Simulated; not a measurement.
```yaml
crystal:
  periodic: [false, false, false]
  atoms:
    - {symbol: Ge, position_ang: [1.225516, 1.168246, 1.268531]}
    - {symbol: Ge, position_ang: [1.292191, 0.114664, -1.430960]}
    - {symbol: Ge, position_ang: [0.793163, -1.202380, 0.667124]}
    - {symbol: Ge, position_ang: [-1.551013, -1.480804, 0.082969]}
    - {symbol: Ge, position_ang: [-0.972228, 0.933287, 0.112401]}
    - {symbol: H, position_ang: [-2.467177, -1.863904, 1.293941]}
    - {symbol: H, position_ang: [1.956589, 1.380193, -0.478999]}
    - {symbol: H, position_ang: [-0.277041, 0.950698, -1.515017]}
basis:
  gaussian: {orbitals: def2-TZVP, initial_orbitals: start.molden}
magnetization: {spin_polarized: true, initial_magnetization: 1}
hamiltonian: {xc: {name: wB97M-V}}
scf: {omitted_lower_state_checks: [starts]}
output: {orbitals: {seedname: orbitals}}
```

The file start.molden holds the orbitals of an earlier run on this structure, at another level or in another basis.

```sh
$ dft run in.yaml --threads 4 --pin off --events-out ev --progress --plain --max-ram 4787MiB
```

**Question.** Does this run fit into the memory that it is given?

**Answer.** No. It has 258 basis functions, and the program plans for 6 GiB where 5 GiB are given.

Time and hardware: the wB97M-V/def2-TZVP single point behind this (8 atoms in its input) lasted 6 s of wall time on 4 threads of Intel Xeon at 2.5 GHz. The host was shared with other jobs. The program was a development build.
